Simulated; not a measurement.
`[OH][Al]([F])[CH2][SiH3]` + `C[SiH2][GeH2][SH]` → `[CH3][Al]([F])[CH2][SiH3]` + `O[SiH2][GeH2][SH]`  (redistribution)

Computed with an electronic-structure code on PBE0-D4/def2-TZVP structures; ΔE is electronic, products minus reactants. CCSD(T)/CBS is the MP2 limit (def2-TZVPP, def2-QZVPP) plus CCSD(T) − MP2 in def2-TZVPP, frozen cores. Functionals use def2-TZVPP. B3LYP here is the variant with VWN-RPA as its local correlation; programs differ in this. For Ge outer-core shells are correlated without core-valence functions, which leaves a few kJ/mol of doubt a bond. Scalar relativity is left out up to krypton. Each species was taken in one conformer, which may not be the lowest.

```tsv
level	ΔE (kcal/mol)	difference from CCSD(T)/CBS
PBE-D4	14.8	-0.3
r2SCAN-D4	15.1	0.0
PBE0-D4	14.8	-0.3
B3LYP-D4	14.7	-0.4
ωB97M-V	14.6	-0.5
PBE	14.5	-0.6
PBE0	14.5	-0.6
HF/def2-TZVPP	13.6	-1.5
MP2/def2-TZVPP	16.0	0.9
CCSD/def2-TZVPP	15.3	0.2
CCSD(T)/def2-TZVPP	15.4	0.3
HF/def2-QZVPP	13.5	-1.6
MP2/def2-QZVPP	15.8	0.7
SCS-MP2/def2-QZVPP	15.3	0.2
HF/CBS(def2)	13.4	-1.7
CCSD/CBS(def2)	14.9	-0.2
CCSD(T)/CBS	15.1	0
```

Largest T1 diagnostic among the species: 0.012.

In def2-TZVPP, CCSD(T) changes the Hartree–Fock value by +1.8 kcal/mol (the triples alone add +0.2 kcal/mol) and MP2 changes it by +2.4 kcal/mol.

CCSD(T)/CBS has its own doubt, a few kJ/mol and more with outer-core shells, so smaller differences from it don't rank the levels.

Wall times of runs on species here (10 to 13 atoms): PBE-D4/def2-TZVPP single point (4 runs), 1.8 to 5 s each; r2SCAN-D4/def2-TZVPP single point (4 runs), 3.3 to 10 s each; MP2/def2-QZVPP single point (4 runs), 17 to 47 s each; CCSD(T)/def2-TZVPP single point (4 runs), 90 s to 6.4 min each. They ran on 4 threads of various Arm Neoverse and Intel Xeon processors. The hosts were shared, so the times are rough. The program was a development build.
